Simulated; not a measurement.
Results of a calculation; reference values are marked as such.
Eu IX, 55 electrons, occupied as [Kr] 4d9 4f3 5s2 5p5 (not the ground configuration).

Level of theory: scalar-relativistic Kohn-Sham, PBE, spin-polarised, spherical densities, finite nucleus; open shells are filled with parallel spins first (spin-orbit coupling, left out, can overturn this in heavy ions); Fermi nuclear charge, rms radius 5.1115 fm (a radial shooting solver on a logarithmic mesh with Libxc functionals).

Energy parts (hartree):
total: -10821.0686
kinetic: 11594.0227
electron-nucleus: -26071.7353
Hartree: 3892.7737
exchange-correlation: -236.1296

Orbitals (lengths in bohr, moments of r in powers of bohr; <r^-3> diverges for s and p1/2; r(max) is where P^2 peaks; r(90%) holds 90 % of the orbital's charge):
orbital  occ.  eigenvalue (hartree)      <r^2>   r(max)  r(90%)  <r^-3>
1s up       1             -1783.007  0.0006793  0.01420  0.0403       -
1s down     1             -1783.003  0.0006793  0.01420  0.0403       -
2s up       1             -297.6954    0.01068  0.08056   0.147       -
2s down     1             -297.6706    0.01068  0.08056   0.147       -
2p up       3             -265.8773   0.008594  0.06514   0.137   10780
2p down     3             -265.8560   0.008593  0.06514   0.137   10780
3s up       1             -70.14233    0.07116   0.2289   0.366       -
3s down     1             -70.07340    0.07107   0.2288   0.366       -
3p up       3             -60.24028    0.07129   0.2245   0.371    2245
3p down     3             -60.16991    0.07118   0.2244   0.371    2248
3d up       5             -46.99806    0.06002   0.1839   0.352   303.7
3d down     5             -46.93415    0.05989   0.1838   0.352   304.2
4s up       1             -18.41710     0.3512   0.5242   0.799       -
4s down     1             -18.23233     0.3515   0.5242   0.800       -
4p up       3             -15.10173     0.3915   0.5456   0.850   520.5
4p down     3             -14.91989     0.3921   0.5456   0.851   519.0
4d up       5             -10.47347     0.4545   0.5634   0.935   60.77
4d down     4             -10.29520     0.4563   0.5635   0.937   60.51
5s up       1              -5.99878      1.610    1.136    1.69       -
5s down     1              -5.89402      1.632    1.142    1.71       -
4f up       3              -5.37177     0.5949   0.5451    1.12   10.11
4f down     0              -5.20212     0.6055   0.5460    1.13   10.04
5p up       3              -4.98702      1.934    1.236    1.86   112.0
5p down     2              -4.89582      1.967    1.243    1.88   109.2

The highest occupied level is 5p down at -133.22 eV. The configuration is held as typed, so some empty levels lie below it. The spin density at the nucleus is -1.308 e/bohr^3 (1s -0.970, 2s -2.684, 3s -8.851, 4s 3.302, 5s 7.895). Spin moment in Bohr magnetons: 5. Summed over all electrons, <r^2> = 23.16 bohr^2, which gives a Langevin (diamagnetic) susceptibility term of -18.3 x 10^-6 cm^3/mol. The density falls to 0.001 e/bohr^3 at r = 2.70 bohr.

Cost: the calculation behind this took 0.41 s (wall time) on one thread (processor not recorded).
